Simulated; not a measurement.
CH6NPSi (`C=NP[SiH3]`). Charge 0, multiplicity 1.

```xyz
10

C     1.524    0.661   -0.998
N     1.076    1.252    0.022
P    -0.577    1.242    0.488
Si   -1.176   -0.941    0.398
H     0.935    0.001   -1.649
H     2.572    0.802   -1.273
H    -0.365    1.237    1.889
H    -1.466   -1.329   -1.007
H    -0.108   -1.833    0.925
H    -2.416   -1.091    1.204
```

List the harmonic frequencies (cm⁻¹, unscaled) at PBE0-D4/def2-TZVP. (Estimate.)

The program gave: 75, 127, 141, 331, 429, 464, 554, 633, 684, 748, 878, 926, 936, 956, 1067, 1202, 1501, 1727, 2213, 2226, 2231, 2413, 3006, 3122.

Is this a minimum?

Yes, all 24 modes are real.

Give the ideal-gas thermochemistry at 298.15 K and 1 bar (rigid rotor, harmonic oscillator; point group C1, symmetry number 1).

Zero-point energy 171.0 kJ/mol; H(298) − E = 191.0 kJ/mol; entropy 337.2 J/(mol·K), of which translation 165.1, rotation 110.0, vibration 62.0; G(298) − E = 90.5 kJ/mol. Modes under 100 cm⁻¹ are hindered rotations or soft bends, so the harmonic entropy is rough.

Rotational constants (cm⁻¹)?

0.2454, 0.09844, 0.07473.

Wall times of runs on this molecule (10 atoms): PBE0-D4/def2-TZVP relaxation, 2.6 min; PBE0-D4/def2-TZVP vibrational analysis, 5.7 min. They ran on 2 threads of AMD EPYC. The hosts were shared, so the times are rough. The program was a development build.
